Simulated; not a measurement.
Consider the redistribution: `[CH3][AlH][SiH2][SeH]` + `CCBS[SiH3]` → `[CH3][AlH][SiH2]S[SiH3]` + `CCB[SeH]`.

Program: an electronic-structure code. Geometries: PBE0-D4/def2-TZVP. ΔE: electronic, gas phase. CBS: MP2 limit from def2 TZ/QZ plus the TZ coupled-cluster correction, frozen cores. DFT in def2-TZVPP. For Se outer-core shells are correlated without core-valence functions, which leaves a few kJ/mol of doubt a bond. Scalar relativity is left out up to krypton. Each species was taken in one conformer, which may not be the lowest. Close contacts that the SMILES don't draw, and that count in the energies: H···Al 1.98 Å in `[CH3][AlH][SiH2]S[SiH3]`.

`[CH3][AlH][SiH2][SeH]`:

Cartesian coordinates in Å:
```
C -2.296 -0.652 -0.256
Al -0.769 0.555 -0.387
Si 1.468 -0.117 0.388
Se 2.867 1.651 -0.028
H -2.642 -0.924 -1.260
H -3.139 -0.158 0.237
H -2.079 -1.577 0.283
H -0.947 2.006 -1.016
H 1.975 -1.334 -0.313
H 1.494 -0.445 1.844
H 4.069 0.996 0.508
```

`CCBS[SiH3]`:

Cartesian coordinates in Å:
```
C -1.608 1.812 -0.553
C -0.342 1.119 -1.055
B 0.218 0.034 -0.083
S 0.852 -1.519 -0.713
Si 1.501 -2.400 1.135
H -1.914 2.620 -1.221
H -1.457 2.237 0.442
H -2.443 1.110 -0.485
H -0.484 0.732 -2.069
H 0.463 1.867 -1.137
H 0.252 0.235 1.100
H 2.554 -1.566 1.763
H 2.053 -3.739 0.810
H 0.355 -2.543 2.066
```

`[CH3][AlH][SiH2]S[SiH3]`:

Cartesian coordinates in Å:
```
C 0.403 2.147 -0.865
Al 0.492 0.864 0.610
Si -1.589 -0.422 1.020
S -1.505 -1.946 -0.556
Si 0.585 -2.025 -0.391
H -0.011 3.095 -0.506
H 1.391 2.363 -1.281
H -0.242 1.799 -1.676
H 1.661 0.869 1.689
H -1.776 -1.134 2.316
H -2.862 0.303 0.744
H 1.081 -2.506 0.921
H 1.203 -2.789 -1.502
H 1.169 -0.617 -0.522
```

`CCB[SeH]`:

Cartesian coordinates in Å:
```
C 0.862 -0.196 1.224
C 0.322 0.405 -0.074
B -1.145 -0.008 -0.401
Se -1.810 -0.470 -2.136
H 0.932 -1.285 1.156
H 1.860 0.183 1.456
H 0.210 0.037 2.068
H 1.007 0.209 -0.905
H 0.293 1.501 0.031
H -1.991 -0.039 0.447
H -0.540 -0.338 -2.867
```

(1) Is it downhill or uphill in electronic energy at CCSD(T)/CBS, and by how much? (Estimate.)

(2) What do these levels give: PBE, PBE0, HF/def2-TZVPP, MP2/def2-TZVPP, CCSD/def2-TZVPP, CCSD/CBS(def2)? (Estimate.)

Largest T1 diagnostic among the species: 0.012.

Answers

(1) The calculation gave: Downhill: ΔE = -4.1 kcal/mol.

(2) The program gave: PBE -3.9, PBE0 -3.6, HF/def2-TZVPP 3.2, MP2/def2-TZVPP -4.6, CCSD/def2-TZVPP -2.9, CCSD/CBS(def2) -2.9 kcal/mol.

In def2-TZVPP, CCSD(T) changes the Hartree–Fock value by −7.3 kcal/mol (the triples alone add −1.2 kcal/mol) and MP2 changes it by −7.8 kcal/mol. The D4 term adds −2.7 kcal/mol with B3LYP and −1.4 kcal/mol with PBE0; it sums over pairs of atoms, weighted by their polarisabilities, and B3LYP, whose exchange is more repulsive, gets the larger term.

B3LYP here is the variant with VWN-RPA as its local correlation; programs differ in this.

Wall times of runs on species here (11 to 14 atoms): PBE0-D4/def2-TZVPP single point (4 runs), 2.9 to 5 s each; PBE0-D4/def2-TZVP relaxation (4 runs), 18 s to 3.3 min each; PBE0-D4/def2-TZVP vibrational analysis (3 runs), 2.5 to 3.8 min each; CCSD(T)/def2-TZVPP single point (4 runs), 2.5 to 15 min each. They ran on 4 threads of Arm Neoverse V1 or Arm Neoverse V2 (where recorded). Some hosts were shared with other jobs. The program was a development build.
